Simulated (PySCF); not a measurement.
CH₄Al (SMILES [CH3][AlH+]), charge +1, singlet, at a GFN2-xTB geometry (such geometries of metal compounds can be far from the true shape); HF/6-31G*, IEF-PCM(water) (PySCF).

This input is right and runs as meant.

Here is a job for PySCF.
```python
from pyscf import gto, scf, solvent

mol = gto.M(
    atom='''
Al   -0.401723   -0.561401   -0.272490
C     0.650632    0.903378    0.442878
H     0.453680    1.036325    1.520356
H     0.388167    1.839167   -0.079520
H     1.728748    0.714597    0.303410
H    -1.251991   -1.712141   -0.859143
''',
    basis='6-31g*',
    charge=1,
    spin=0,
    verbose=4,
)

mf = scf.RHF(mol)
mf = mf.PCM()
mf.with_solvent.method = 'IEF-PCM'
mf.with_solvent.eps = 78.3553
mf.kernel()
```

It converges to -281.94180 Eh.

Edit:
```diff
 mf.with_solvent.method = 'IEF-PCM'
-mf.with_solvent.eps = 78.3553
+mf.with_solvent.eps = 'water'
 mf.kernel()
```

**Question.** Predict the outcome of the edited job.

**Answer.** Eps was given the solvent's name. The program stops before any SCF cycle: `TypeError: unsupported operand type(s) for -: 'str' and 'float'`.

Edit:
```diff
 mf.with_solvent.method = 'IEF-PCM'
-mf.with_solvent.eps = 78.3553
+mf.with_solvent.eps = 1.78
 mf.kernel()
```

**Question.** What does the program do after this edit?

**Answer.** The optical dielectric constant of water was typed for the static one. The run ends without an error, but with the wrong result: -281.87575 Eh against -281.94180 Eh for the correct input (41.44 kcal/mol).
